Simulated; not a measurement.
Reactions of CH$_{7}$AlO$_{2}$Si, SMILES `[CH3][AlH][O][SiH2]O`.

Gas-phase electronic energies from the program, PBE0-D4/def2-TZVP geometries. CBS: MP2 limit from def2 TZ/QZ plus the TZ coupled-cluster correction, frozen cores. This one scheme is used for every species. def2 core potentials past Kr. For Br, Ta outer-core shells are correlated without core-valence functions, which leaves a few kJ/mol of doubt a bond. Scalar relativity is left out up to krypton. One conformer a species, not always the lowest.

Q: Order these by ΔE at CCSD(T)/CBS, lowest first. (Best estimate.)
A. `[CH3][AlH][O][SiH2]O` + `[CH3][Al]([OH])[SiH3]` → `[CH3][AlH][O][SiH2][SiH3]` + `[CH3][Al]([OH])[OH]`
B. `[CH3][AlH][O][SiH2]O` + `C=CBr` → `C=[C](Br)[AlH][CH3]` + `O[SiH2]O`
C. `[CH3][AlH][O][SiH2]O` + `FBOC[SiH3]` → `[CH3][AlH][O]C[SiH3]` + `O[SiH2]OBF`
D. `[CH3][AlH][O][SiH2]O` + `[SiH3]C1=NC1` → `O[SiH2]C1=NC1` + `[CH3][AlH][O][SiH3]`
E. `[CH3][AlH][O][SiH2]O` + `BC(=C)C[SiH3]` → `B[C](=C)[AlH][CH3]` + `O[SiH2]OC[SiH3]`
F. `[CH3][AlH][O][SiH2]O` + `CO[SiH](O)O[SiH3]` → `CO[SiH](O)O[SiH2]O` + `[CH3][AlH][O][SiH3]`
G. `[CH3][AlH][O][SiH2]O` + `[NH2][AlH2]` → `[CH3][AlH][NH][AlH2]` + `O[SiH2]O`
H. `[CH3][AlH][O][SiH2]O` + `[CH3][Ta]([NH2])(=[O])[F]` → `[CH3][AlH][O][SiH2]C` + `[NH2][Ta](=[O])([OH])[F]`

A: H (-0.38 eV), A (-0.18 eV), F (-0.04 eV), D (+0.21 eV), C (+0.34 eV), G (+0.68 eV), B (+1.50 eV), E (+2.58 eV).

Largest T1 diagnostic: 0.020, for `[NH2][Ta](=[O])([OH])[F]`.

Wall times of runs on species here (6 to 15 atoms): PBE0-D4/def2-TZVP relaxation (23 runs), 6 s to 2.5 min each on 2 to 4 threads, plus one NVIDIA H100 GPU for 3 of the runs; PBE0-D4/def2-TZVP vibrational analysis (13 runs), 27 s to 3.6 min each on 2 to 4 threads, plus one NVIDIA H100 GPU for one of the runs. They ran on various AMD EPYC, Arm Neoverse and Intel Xeon processors (where recorded). Some hosts and some GPUs were shared, and the program was a development build.
